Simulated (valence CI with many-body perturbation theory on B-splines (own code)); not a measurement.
**Which ion has this spectrum?**

A relativistic CI+MBPT calculation for an atom or ion with 49 electrons gives these levels (cm⁻¹):

| J | Parity | E | g |
| --- | --- | --- | --- |
| 9/2 | odd | 0 | 0.82 |
| 3/2 | odd | 79944 | 0.81 |
| 5/2 | odd | 132679 | 0.81 |
| 11/2 | odd | 308238 | 0.98 |
| 9/2 | odd | 347937 | 0.98 |
| 13/2 | odd | 378545 | 0.99 |
| 5/2 | odd | 380106 | 1.00 |
| 3/2 | odd | 383274 | 1.23 |
| 7/2 | odd | 383497 | 0.98 |
| 15/2 | odd | 414165 | 1.00 |
| 7/2 | odd | 422128 | 1.06 |
| 5/2 | odd | 442560 | 1.07 |
| 1/2 | odd | 443067 | 0.21 |
| 3/2 | odd | 443898 | 1.03 |

The energies are calculated, and their last digits are not significant.

(1) Which is it?
A. Ds61+
B. Rg62+
C. Hs59+
D. Nh64+

Results:

(1) A. Ds61+, ground level (4f5/2^3) J=9/2.

Run time: the run behind this needed 54 s of wall time on one thread of Intel Xeon at 2.3 GHz. The host was shared, so the time is rough.
